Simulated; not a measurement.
Consider the formal exchange of groups at the Si–Al bond: `C=[N][AlH][SiH3]` + `CO[SiH2]F` → `F[SiH2]OC[SiH3]` + `C=[N][AlH2]`.

Isolated molecules relaxed with PBE0-D4/def2-TZVP; ΔE leaves out vibrations. CBS: MP2 limit from def2 TZ/QZ plus the TZ coupled-cluster correction, frozen cores. DFT in def2-TZVPP. Each species was taken in one conformer, which may not be the lowest.

(1) Is it downhill or uphill in electronic energy at CCSD(T)/CBS, and by how much? (Estimate.)

(2) What do these levels give: r2SCAN-D4, ωB97X-V, ωB97M-V, PBE0, SCS-MP2/def2-TZVPP, SCS-MP2/def2-QZVPP? (An estimate is asked.)

Largest T1 diagnostic among the species: 0.015.

Answers

(1) The calculation gave: Uphill: ΔE = +0.29 eV.

(2) Computed: r2SCAN-D4 0.35, ωB97X-V 0.28, ωB97M-V 0.22, PBE0 0.41, SCS-MP2/def2-TZVPP 0.23, SCS-MP2/def2-QZVPP 0.22 eV.

Wall times of runs on species here: PBE0-D4/def2-TZVP vibrational analysis (3 runs), 51 s to 2.1 min each. They ran on 2 threads of Arm Neoverse V1 or Intel Xeon 6975P-C (where recorded). Some shared hosts; development build.
